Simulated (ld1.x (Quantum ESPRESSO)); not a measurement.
## Pr (Z = 59): PAW pseudisation with LDA (PZ), scalar-relativistic reference atom.

ld1.x (Quantum ESPRESSO) 7.5 input, shortened:

```
&input
   title='Pr', zed=59., rel=1, dft='PZ', iswitch=3,
   config='[Xe] 4f3 5d0 6s1 6p1'
 /
 &inputp
   pseudotype=3, lpaw=.true., tm=.true., lloc=-1, rcloc=2.40,
   nlcc=.true., new_core_ps=.true.,
   which_augfun='BESSEL', rmatch_augfun=1.25
 /
8
5S  1  0   2.00   0.00  1.90  2.25  0.0
6S  2  0   1.00   0.00  1.90  2.25  0.0
5P  2  1   6.00   0.00  2.60  3.45  0.0
6P  3  1   1.00   0.00  2.60  3.45  0.0
5D  3  2   0.00   0.00  3.00  4.20  0.0
5D  3  2   0.00   1.15  3.00  4.20  0.0
4F  4  3   3.00   0.00  1.70  1.95  0.0
4F  4  3   0.00   1.35  1.70  1.95  0.0
 &test
   configts(1)='4f3 5s2 5p6 5d0 6s1 6p1'
 /
```

What the tests gave:

| Property | Result |
| --- | --- |
| Configuration tests | test run stopped at test 6 of 9 (negative rho) |
| Lowest eigenvalue of the overlap operator | -0.60 (p channel); it is negative, so in a basis up to 400 Ry S is not positive definite and the file is unfit for use |

The ghost test of this file was not conclusive. Its overlap operator is not positive definite in a basis up to 400 Ry (lowest eigenvalue s -0.50, p -0.60), so the file is unfit for use: the generalised eigenproblem breaks down once the basis is large enough, and its test numbers describe a broken file.

Generation and tests took about 2.7 s on one core of a shared server CPU.
